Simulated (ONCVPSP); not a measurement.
# PBEsol ONCV dataset for fermium, scalar-relativistic all-electron reference.

The input file (ONCVPSP 4.0.1):

```
# ATOM AND REFERENCE CONFIGURATION
# atsym  z   nc   nv     iexc    psfile
  Fm 100.00   13    4  -116133      upf
#
#   n    l    f
    1    0    2.00
    2    0    2.00
    2    1    6.00
    3    0    2.00
    3    1    6.00
    3    2   10.00
    4    0    2.00
    4    1    6.00
    4    2   10.00
    4    3   14.00
    5    0    2.00
    5    1    6.00
    5    2   10.00
    5    3   12.00
    6    0    2.00
    6    1    6.00
    7    0    2.00
#
# PSEUDOPOTENTIAL AND OPTIMIZATION
# lmax
    3
#
#   l,   rc,      ep,       ncon, nbas, qcut
    0    1.80    0.00    4    7    7.30
    1    1.55    0.00    4    8    4.70
    2    1.75    0.02    4    8    5.10
    3    1.20    0.00    3    8   15.70
#
# LOCAL POTENTIAL
# lloc, lpopt,  rc(5),   dvloc0
    4    5    0.80    2.00
#
# VANDERBILT-KLEINMAN-BYLANDER PROJECTORs
# l, nproj, debl
    0    2    0.60
    1    3    0.90
    2    1    0.50
    3    3    2.90
#
# MODEL CORE CHARGE
# icmod, fcfact, rcfact
    2    0.50    1.10
#
# LOG DERIVATIVE ANALYSIS
# epsh1, epsh2, depsh
   -4.00    5.00    0.02
#
# OUTPUT GRID
# rlmax, drl
    6.00    0.01
#
# TEST CONFIGURATIONS
# ncnf
    4
# nvcnf
#   n    l    f
    4
    5    3   12.00
    6    0    2.00
    6    1    6.00
    7    0    1.00
#
    4
    5    3   12.00
    6    0    2.00
    6    1    6.00
    7    0    0.00
#
    4
    5    3   11.00
    6    0    2.00
    6    1    6.00
    7    0    0.00
#
    4
    5    3   10.00
    6    0    2.00
    6    1    6.00
    7    0    0.00
#
```

Command:

```bash
oncvpsp.x < Fm.dat > Fm.out
```

Output (shortened: citation, most of the input echo, consistency checks and plot data are left out):

```
ONCVPSP  (Optimized Norm-Conservinng Vanderbilt PSeudopotential)
scalar-relativistic version 4.0.1

#   n    l    f        energy (Ha)
    1    0    2.00    -5.2532769E+03
    2    0    2.00    -1.0150322E+03
    2    1    6.00    -8.1365521E+02
    3    0    2.00    -2.6284176E+02
    3    1    6.00    -2.0807811E+02
    3    2   10.00    -1.6705324E+02
    4    0    2.00    -7.0045007E+01
    4    1    6.00    -5.2249207E+01
    4    2   10.00    -3.6623531E+01
    4    3   14.00    -2.0815630E+01
    5    0    2.00    -1.6069777E+01
    5    1    6.00    -1.0363823E+01
    5    2   10.00    -5.0138951E+00
    5    3   12.00    -1.8358361E-01
    6    0    2.00    -2.2108020E+00
    6    1    6.00    -9.1736314E-01
    7    0    2.00    -1.4980045E-01

Reference configufation results
  iterations    36
  all-electron total energy (Ha)   -3.47255797D+04

Begin loop to  construct optimized pseudo wave functions
and semi-local pseudopoentials for all angular momenta

Calculating optimized projector #   1

 for l=   0

    Fraction of norm inside rc  0.907014
    Optimizing pswf for qcut=   7.29 a_B^-1,  ecut=  26.60 Ha
    Residual kinetic energy error=  1.14D-06 Ha
 ERROR pspot:  first pseudo wave function has node,          program will stop
 ERROR pspot: try changing psp parameters for this l
```

The run stopped because the optimised pseudo-wave of the first projector has a node, so the radial equation cannot be inverted for a potential.

The run took about 0.37 s on one core of a shared server CPU.
